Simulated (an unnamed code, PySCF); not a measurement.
Reaction R1 → P1 + P2, each structure at its B3LYP-D3(BJ)/def2-SVP stationary point, reached from a drawn start (curvature not checked).
R1, C4H12Sn (SMILES [CH3][Sn]([CH3])([CH3])[CH3]) (charge 0, multiplicity 1):
```xyz
17

Sn     0.000     0.000     0.000
C      1.269     1.262     1.236
H      1.898     1.906     0.604
H      0.653     1.900     1.887
H      1.923     0.642     1.868
C      1.243    -1.248    -1.277
H      1.897    -1.886    -0.665
H      0.613    -1.892    -1.909
H      1.871    -0.620    -1.927
C     -1.283     1.249    -1.235
H     -0.675     1.895    -1.885
H     -1.931     0.623    -1.866
H     -1.918     1.886    -0.601
C     -1.228    -1.263     1.275
H     -1.863    -0.644     1.927
H     -1.876    -1.908     0.662
H     -0.592    -1.902     1.906
```
P1: C3H8Sn (SMILES [CH2]=[Sn]([CH3])[CH3]), charge 0, multiplicity 1.
P2, CH4 (SMILES C) (charge 0, multiplicity 1):
```csv
atom,x (Å),y (Å),z (Å)
C,0.0000,0.0000,0.0000
H,-0.7180,-0.2866,-0.7814
H,0.1170,1.0930,0.0070
H,-0.3708,-0.3352,0.9791
H,0.9718,-0.4712,-0.2047
```

```csv
level,reaction energy (kcal/mol)
HF/def2-QZVPP,49.27
SVWN5/def2-TZVPP,49.15
PBE/def2-TZVPP,42.96
BLYP/def2-TZVPP,37.57
BLYP-D3(BJ)/def2-TZVPP,41.52
BLYP-D4/def2-TZVPP,41.46
r2SCAN/def2-TZVPP,46.84
B3LYP-D3(BJ)/def2-TZVPP,45.85
B3LYP-D4/def2-TZVPP,45.64
wB97X-V/def2-TZVPP,52.02
MP2/def2-SVP,46.96
"MP2/CBS(def2-TZVPP, def2-QZVPP)",48.69
CCSD/def2-SVP,46.10
"MP2/CBS(def2-TZVPP, def2-QZVPP) + ΔCCSD(T)/def2-TZVPP",47.25
```

P less R. No zero-point or thermal terms; no spin–orbit coupling.

Correlated levels freeze the cores. In cc and def2 sets filled d and f shells under p-block atoms count as core. CBS(a, b) extrapolates the correlation energy as X⁻³ and adds the Hartree–Fock energy of set b.

Programs: the unnamed code with Gaussian orbitals; PySCF for the D3/D4 terms. No computed number here is a measurement. Elements past Kr take the def2 small-core potentials, without spin–orbit coupling.
